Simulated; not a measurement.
The numbers below are computed, except where a source is named.
Polarisability of the californium ion Cf2+, [Rn] 5f10, at imaginary frequency. Code: a radial shooting solver on a logarithmic mesh with Libxc functionals. Model: scalar-relativistic Kohn-Sham, PBE, spin-polarised, spherical densities, finite nucleus; open shells are filled with parallel spins first (spin-orbit coupling, left out, can overturn this in heavy ions); Fermi nuclear charge, rms radius 5.84 fm (estimated from 0.836 A^(1/3) + 0.57 fm). Response by self-consistent Sternheimer equations with the Hartree and adiabatic LDA kernel, the relativistic mass of each level held fixed and spin-orbit coupling left out.

w (hartree)  alpha1(iw) (bohr^3)
0.00266                    11.43
0.0143                     11.41
0.0360                     11.33
0.0697                     11.07
0.118                      10.55
0.186                      9.751
0.280                      8.794
0.413                      7.777
0.605                      6.674
0.892                      5.394
1.35                       3.945
2.12                       2.508
3.59                       1.318
6.94                      0.5125
17.5                      0.1155

Static values: alpha1 = 11.43 bohr^3 (1.694 angstrom^3; uncoupled 28.71). C6 = 81.05, triple-dipole C9 = 574.3 atomic units. One-pole (London) frequency 4 C6 / (3 alpha1^2) = 0.827 hartree, against 0.627 for minus the highest occupied eigenvalue.

Cost: the run behind this needed 2.5 s on one thread (processor not recorded).
